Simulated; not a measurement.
Born–Oppenheimer molecular dynamics of BH₄ISi (7 atoms, charge 0, multiplicity 1). It starts from a relaxed structure.

The calculation used RKS PBE-D4/def2-SVP.

```
ensemble        : NVT, Nosé–Hoover chain
time step       : 0.5 fs
steps asked     : 150
set temperature : 200 K
thermostat      : time constant 50 fs, chain length 5
seed            : 28365
```

Frames 5 fs apart, positions in Å.

Velocities at 15.0 fs (Å/ps):

```
Si 0.25 -0.22 -1.12
B 2.30 -4.53 1.28
I -0.26 0.43 0.08
H 7.77 12.01 16.49
H 3.19 -16.55 -11.62
H 0.61 3.37 8.66
H -10.84 1.53 -6.13
```

```xyz
7
Properties=species:S:1:pos:R:3 time_fs=15.0 energy_less_start_eV=0.053 T=122
Si -0.678 0.471 -0.214
B 0.829 -0.556 0.531
I 2.021 -1.738 -0.756
H -1.736 -0.469 -0.764
H -0.204 1.356 -1.343
H -1.293 1.398 0.793
H 1.131 -0.609 1.655
7
Properties=species:S:1:pos:R:3 time_fs=20.0 energy_less_start_eV=0.049 T=132
Si -0.678 0.473 -0.220
B 0.840 -0.581 0.531
I 2.019 -1.736 -0.755
H -1.727 -0.433 -0.694
H -0.191 1.268 -1.405
H -1.293 1.402 0.828
H 1.116 -0.610 1.740
7
Properties=species:S:1:pos:R:3 time_fs=25.0 energy_less_start_eV=0.051 T=134
Si -0.676 0.481 -0.223
B 0.849 -0.603 0.547
I 2.019 -1.734 -0.756
H -1.810 -0.479 -0.665
H -0.193 1.192 -1.464
H -1.272 1.382 0.808
H 1.112 -0.629 1.750
7
Properties=species:S:1:pos:R:3 time_fs=30.0 energy_less_start_eV=0.054 T=134
Si -0.676 0.483 -0.229
B 0.849 -0.618 0.574
I 2.019 -1.733 -0.756
H -1.813 -0.473 -0.612
H -0.221 1.145 -1.503
H -1.260 1.423 0.780
H 1.127 -0.675 1.711
7
Properties=species:S:1:pos:R:3 time_fs=35.0 energy_less_start_eV=0.078 T=106
Si -0.677 0.481 -0.233
B 0.833 -0.621 0.590
I 2.020 -1.733 -0.758
H -1.768 -0.440 -0.546
H -0.262 1.131 -1.523
H -1.248 1.521 0.740
H 1.179 -0.744 1.808
7
Properties=species:S:1:pos:R:3 time_fs=40.0 energy_less_start_eV=0.048 T=163
Si -0.673 0.482 -0.232
B 0.818 -0.619 0.620
I 2.021 -1.733 -0.759
H -1.825 -0.502 -0.511
H -0.291 1.127 -1.539
H -1.199 1.587 0.638
H 1.155 -0.786 1.736
7
Properties=species:S:1:pos:R:3 time_fs=45.0 energy_less_start_eV=0.056 T=159
Si -0.671 0.481 -0.230
B 0.800 -0.614 0.630
I 2.022 -1.733 -0.761
H -1.832 -0.514 -0.462
H -0.296 1.090 -1.556
H -1.160 1.653 0.559
H 1.118 -0.824 1.791
7
Properties=species:S:1:pos:R:3 time_fs=50.0 energy_less_start_eV=0.080 T=134
Si -0.671 0.478 -0.228
B 0.789 -0.614 0.631
I 2.023 -1.733 -0.762
H -1.781 -0.457 -0.394
H -0.275 1.000 -1.583
H -1.148 1.714 0.542
H 1.042 -0.830 1.840
7
Properties=species:S:1:pos:R:3 time_fs=55.0 energy_less_start_eV=0.074 T=159
Si -0.667 0.482 -0.224
B 0.786 -0.621 0.633
I 2.023 -1.732 -0.762
H -1.856 -0.477 -0.338
H -0.242 0.875 -1.619
H -1.122 1.696 0.529
H 0.929 -0.804 1.768
7
Properties=species:S:1:pos:R:3 time_fs=60.0 energy_less_start_eV=0.116 T=108
Si -0.663 0.484 -0.223
B 0.782 -0.630 0.610
I 2.023 -1.730 -0.762
H -1.907 -0.463 -0.280
H -0.236 0.755 -1.643
H -1.096 1.688 0.538
H 0.881 -0.824 1.863
7
Properties=species:S:1:pos:R:3 time_fs=65.0 energy_less_start_eV=0.085 T=171
Si -0.661 0.481 -0.224
B 0.778 -0.646 0.599
I 2.023 -1.729 -0.760
H -1.857 -0.368 -0.216
H -0.277 0.688 -1.661
H -1.062 1.735 0.558
H 0.882 -0.846 1.776
7
Properties=species:S:1:pos:R:3 time_fs=70.0 energy_less_start_eV=0.023 T=283
Si -0.657 0.480 -0.225
B 0.770 -0.664 0.582
I 2.022 -1.727 -0.758
H -1.921 -0.353 -0.150
H -0.356 0.697 -1.686
H -0.977 1.752 0.516
H 0.948 -0.905 1.743
```

Of the whole run (75 fs, mean temperature of the second half 163 K): The conserved energy stayed within 0.16 meV per atom of its start (net change 0.13 meV per atom), so the integration is sound. The mean temperature of the second half is 18 % below the set value. A run of 0.075 ps of so small a system gives no equilibrium averages.

Time of the run: 5.4 min on 1 thread of Arm Neoverse V1, on a shared host, peak memory 0.14 GiB.
